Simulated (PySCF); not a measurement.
Species: `[PH2][GeH]1[CH]=CC=[CH]1`. The columns A, B, C and D hold Mulliken, IAO, Hirshfeld and ESP-fitted charges (e) of one PBE0/pcSseg-1 density (PySCF), in a shuffled order. Coordinates in Å (PBE0-D3(BJ)/def2-SVP); the density's dipole moment is (-0.66, -0.19, 0.94) D.

| atom | x | y | z | A | B | C | D |
| --- | --- | --- | --- | --- | --- | --- | --- |
| P1 | 2.681 | -0.001 | -0.758 | -0.083 | -0.342 | -0.078 | -0.018 |
| Ge2 | 0.427 | -0.569 | -0.861 | +0.501 | +0.531 | +0.609 | +0.297 |
| C3 | -0.415 | -1.033 | 0.829 | -0.410 | -0.537 | -0.402 | -0.144 |
| C4 | -1.300 | -0.056 | 1.113 | -0.083 | +0.019 | -0.140 | -0.049 |
| C5 | -1.445 | 1.052 | 0.143 | -0.082 | -0.109 | -0.140 | -0.048 |
| C6 | -0.686 | 1.021 | -0.971 | -0.412 | -0.360 | -0.398 | -0.143 |
| H7 | 2.526 | 0.682 | 0.487 | +0.063 | +0.125 | +0.005 | -0.010 |
| H8 | 3.062 | -1.230 | -0.135 | +0.054 | +0.107 | -0.002 | -0.011 |
| H9 | 0.238 | -1.595 | -1.994 | +0.024 | -0.066 | -0.072 | -0.063 |
| H10 | -0.235 | -1.887 | 1.484 | +0.109 | +0.215 | +0.158 | +0.045 |
| H11 | -1.910 | -0.050 | 2.024 | +0.105 | +0.113 | +0.149 | +0.049 |
| H12 | -2.155 | 1.859 | 0.357 | +0.105 | +0.129 | +0.150 | +0.049 |
| H13 | -0.719 | 1.796 | -1.738 | +0.111 | +0.173 | +0.160 | +0.046 |

Problem. Which column most likely holds the ESP-fitted charges?

Solution. B. Σ q r misses the density's dipole by 0.08 D (B), 1.52 D (D), 1.97 D (C), 3.66 D (A). Charges fitted to the outside potential are the only set here that is tied to the molecule's multipoles.

Problem. And the Hirshfeld charges?

Solution. D. The mean sizes are 0.075 e (D), 0.165 e (A), 0.189 e (C), 0.217 e (B), and Hirshfeld charges are commonly the smallest of these schemes.

As computed, A = Mulliken, B = ESP-fitted, C = IAO, D = Hirshfeld. Hydrogens on carbon: Mulliken +0.10 to +0.11, ESP-fitted +0.11 to +0.21, IAO +0.15 to +0.16, Hirshfeld +0.04 to +0.05 e.

The IAO scheme counts the electrons in orthogonalised intrinsic atomic orbitals, a minimal basis polarised so that it spans the occupied orbitals exactly. The Hirshfeld scheme divides the density at each point in proportion to the densities of the neutral, spherically averaged free atoms.

Geometry: PBE0-D3(BJ)/def2-SVP, one conformer, isolated molecule. The calculation is non-relativistic, for germanium too.

These values come from a run that also computed NMR shieldings. Hardware: one thread, Arm Neoverse N1 (aarch64), shared host with 64 logical CPUs at a one-minute load of 60. Cost: 40 s of wall time, 0.96 GiB resident at most.

Conformer computed: `[PH2:1][GeH:2]1[CH:3]=[CH:4][CH:5]=[CH:6]1`: H–P1–Ge2–C3 -37°, H–P1–Ge2–C3 56°.
